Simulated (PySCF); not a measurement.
## Polarisability and C₆ of Po⁻ (polonium, charge -1)

[Xe] 4f14 5d10 6s2 6p5, 2P determinant. Calculation: PySCF 2.14, in x2c-TZVPPall with one added diffuse shell each of s, p, d, f type (12s8p7d4f, 99 functions); scalar relativity by spin-free X2C-1e. Coupled (time-dependent) response in atomic units; α is the mean over directions.

| method | mean α (bohr³) | α xx, yy, zz | C₆ (like pair) | S(−4) |
| --- | --- | --- | --- | --- |
| UHF | 87.86 | 76.41, 93.58, 93.58 | 1499 | 1644 |

S(−4) is the Cauchy moment in α(ω) = α(0) + S(−4) ω² + …

Spin-orbit coupling is absent.

α(iu) at UHF:

| u (hartree) | α(iu) (bohr³) |
| --- | --- |
| 0 | 87.86 |
| 0.0500 | 83.97 |
| 0.100 | 74.46 |
| 0.200 | 52.70 |
| 0.300 | 36.85 |
| 0.500 | 20.40 |
| 0.750 | 11.92 |
| 1.00 | 8.014 |
| 1.50 | 4.567 |
| 2.00 | 3.064 |
| 3.00 | 1.721 |
| 5.00 | 0.7851 |

A single London oscillator, α(iu) = α/(1 + u²/ω²), gives C₆ = (3/4) ω α². Matching the computed C₆ needs ω = 4 × 1499 / (3 × 87.86²) = 0.259 hartree.

For an ion, C₆ is the dispersion term alone; charge-induced terms of lower order in 1/R come first.

The components differ because the open shell of this determinant is not spherical; for a pure term their mean is the scalar polarisability.

Spin-orbit coupling, absent here, splits the open shell strongly.
